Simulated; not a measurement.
C₁₀H₂₆AlN⁺, that is Al(NH2tBu)Et3 with one electron fewer. Charge 1, multiplicity 2. Geometry PBE-D4/def2-SVP, that of the neutral singlet; atoms count from 1.

```xyz
38

Al   -0.740   -0.295   -0.425
N     0.763   -0.475    1.034
C     2.080    0.252    1.049
C     2.997   -0.390    2.104
C     2.704    0.136   -0.348
C     1.805    1.719    1.404
H     0.285   -0.323    1.938
H     0.951   -1.491    1.005
H     2.541   -0.342    3.115
H     3.972    0.135    2.148
H     3.200   -1.455    1.865
H     2.848   -0.925   -0.639
H     2.059    0.614   -1.111
H     3.694    0.632   -0.367
H     1.129    2.190    0.666
H     1.339    1.808    2.409
H     2.754    2.289    1.422
C    -0.921    1.637   -0.932
C    -2.134    1.861   -1.857
H    -0.002    2.020   -1.433
H    -1.041    2.266   -0.018
H    -2.285    2.927   -2.141
H    -2.038    1.292   -2.807
H    -3.080    1.522   -1.382
C    -2.237   -0.975    0.731
C    -2.577   -0.102    1.950
H    -2.037   -2.024    1.056
H    -3.141   -1.062    0.084
H    -3.421   -0.489    2.564
H    -1.718    0.005    2.657
H    -2.849    0.934    1.648
C    -0.106   -1.583   -1.830
C    -1.232   -2.082   -2.755
H     0.375   -2.465   -1.341
H     0.702   -1.126   -2.445
H    -0.888   -2.814   -3.519
H    -2.047   -2.576   -2.183
H    -1.706   -1.245   -3.313
```

Question: Estimate the Mulliken populations of the heavy atoms from the PBE0/def2-SVP orbitals of the program.

Answer: 
```csv
atom,charge (e),spin (α − β)
Al1,0.72,0.11
N2,-0.29,0.00
C3,-0.35,0.00
C4,-0.01,0.00
C5,0.00,0.00
C6,-0.01,0.00
C18,-0.43,0.14
C19,-0.11,0.00
C25,-0.34,0.46
C26,-0.13,-0.01
C32,-0.39,0.16
C33,-0.12,0.00
```
Mulliken values and Mayer orders depend strongly on the basis.

Question: Where does the spin sit?

Answer: Summed by element: Al 0.11, N 0.00, C 0.74, H 0.15, of 1 unpaired in all. Largest on single atoms: C25 0.46, C32 0.16, C18 0.14.

Question: And the Mayer bond orders between bonded heavy atoms (over 0.3)?

Answer: Al1–N2 0.50 (2.10 Å); Al1–C18 0.85 (2.01 Å); Al1–C25 0.65 (2.01 Å); Al1–C32 0.84 (2.01 Å); N2–C3 0.88 (1.51 Å); C3–C4 1.04 (1.54 Å); C3–C5 1.04 (1.53 Å); C3–C6 1.04 (1.53 Å); C18–C19 1.06 (1.54 Å); C25–C26 1.09 (1.54 Å); C32–C33 1.07 (1.54 Å).
